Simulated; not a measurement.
A nudged elastic band was laid between two geometries of BClFH2N + H4OSi (12 atoms, charge 0, multiplicity 1).

All numbers below come from RKS PBE0-D4/def2-SVP.

```
movable images  : 5
climbing image  : yes
spring          : 5.0 eV/Å²
optimiser       : quadratic models (default)
start path      : through a guess of the saddle point
force threshold : 0.05 eV/Å
iteration limit : 60
end points      : relaxed
```

First end point:

```xyz
12
Properties=species:S:1:pos:R:3
B 0.187 -0.403 -0.354
F -0.029 -0.799 0.907
N 1.478 -0.209 -0.823
H 2.280 -0.263 -0.210
H 1.673 0.113 -1.760
Cl -1.218 -0.246 -1.423
O -0.390 1.940 1.059
Si -1.761 2.807 0.659
H -2.958 1.923 0.528
H -2.060 3.845 1.696
H -1.472 3.489 -0.633
H -0.501 1.197 1.662
```

Last end point:

```xyz
12
Properties=species:S:1:pos:R:3
B -0.130 0.574 -0.713
F 1.174 0.578 2.128
N 0.959 -0.274 -0.584
H 1.310 -0.846 -1.337
H 1.448 -0.336 0.305
Cl -1.016 0.716 -2.257
O -0.559 1.335 0.356
Si -1.848 2.438 0.409
H -3.133 1.737 0.140
H -1.825 2.968 1.798
H -1.622 3.535 -0.571
H 0.473 0.968 1.633
```

Problem. Which bonds break or form, and what moves?

Solution. Bonds broken: B1–F2, O7–H12. Bonds formed: B1–O7, F2–H12. BClFH2N + H4OSi becomes BClH5NOSi + FH.

Problem. Give the energies along the band, and the barrier.

Solution. The run converged. The highest image is number 3 of 0 to 6, 1.01 eV above the first end and 1.11 eV above the last; the last end lies 0.10 eV below the first. A vibrational analysis at the climbing image gives one clearly imaginary mode, 980i cm⁻¹: a first-order saddle point. The orbitals stay closed-shell, which can raise the energy where a bond breaks towards radicals; this wasn't checked here.

```csv
image,path coordinate (Å),energy (eV),B1–F2 (Å),O7–H12 (Å),B1–O7 (Å)
0,0.00,0.00,1.34,0.96,2.80
1,1.38,0.14,1.34,0.96,2.25
2,2.77,0.37,1.37,0.97,1.63
3,4.15,1.01,1.67,1.18,1.52
4,5.61,0.07,2.92,1.73,1.38
5,7.07,-0.01,3.08,1.69,1.38
6,8.52,-0.10,3.13,1.68,1.38
```

Problem. What is the geometry of the highest image?

Solution. 
```xyz
12
Properties=species:S:1:pos:R:3
B 0.008 0.267 -0.092
F -0.016 -0.538 1.374
N 1.282 0.387 -0.699
H 1.578 -0.304 -1.374
H 2.049 0.787 -0.174
Cl -1.330 -0.440 -1.085
O -0.428 1.451 0.748
Si -1.653 2.566 0.338
H -2.995 1.960 0.546
H -1.462 3.716 1.261
H -1.433 2.967 -1.074
H -0.368 0.574 1.540
```

Problem. What are the harmonic wavenumbers there?

Solution. 980i, 75, 121, 132, 219, 281, 321, 384, 413, 436, 550, 570, 690, 706, 792, 896, 934, 952, 959, 1011, 1053, 1123, 1316, 1578, 2024, 2269, 2277, 2295, 3638, 3746 cm⁻¹.

Run time: 4.8 min on 4 threads of Arm Neoverse V2, with other jobs on the host, peak memory 0.31 GiB.
